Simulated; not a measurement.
All-electron atom: Ti IV in [Ne] 3s1 3p6 3d1 4d1 (not the ground configuration).

Calculated with a radial shooting solver on a logarithmic mesh with Libxc functionals: non-relativistic Kohn-Sham, r2SCAN, spin-polarised, spherical densities, point nucleus; open shells are filled with parallel spins first; meta-GGA in the generalised Kohn-Sham scheme.

Energy parts (eV):
total: -22976.900
kinetic: 22958.163
electron-nucleus: -53584.935
Hartree: 8748.743
exchange-correlation: -1098.872

Orbitals (lengths in bohr, moments of r in powers of bohr; r(90%) holds 90 % of the orbital's charge):
orbital,occ.,eigenvalue (eV),r(90%),<r^4>
1s up,1,-4906.623,0.125,0.0001122
1s down,1,-4906.141,0.125,0.0001122
2s up,1,-587.6523,0.507,0.02800
2s down,1,-586.6401,0.506,0.02780
2p up,3,-497.8366,0.477,0.02227
2p down,3,-496.8741,0.476,0.02207
3s up,1,-109.4362,1.45,1.863
3s down,0,-105.2866,1.47,1.955
3p up,3,-84.5430,1.55,2.442
3p down,3,-80.6071,1.57,2.574
3d up,1,-45.9542,1.84,4.966
3d down,0,-42.2921,1.87,5.270
4s up,0,-30.5204,3.66,76.37
4p up,0,-24.7663,4.11,121.2
4d up,1,-16.7067,5.16,299.4
4f up,0,-11.1762,6.25,632.6

The highest occupied level is 4d up at -16.707 eV. The configuration is held as typed, so some empty levels lie below it. Virial ratio -V/T = 2.00082. Summed over all electrons, <r^2> = 25.26 bohr^2, which gives a Langevin (diamagnetic) susceptibility term of -20 x 10^-6 cm^3/mol. The electron density at the nucleus is 7098 e/bohr^3. The density falls to 0.001 e/bohr^3 at r = 4.36 bohr.

Cost: the run behind this needed 0.12 s of wall time on one thread (processor not recorded).
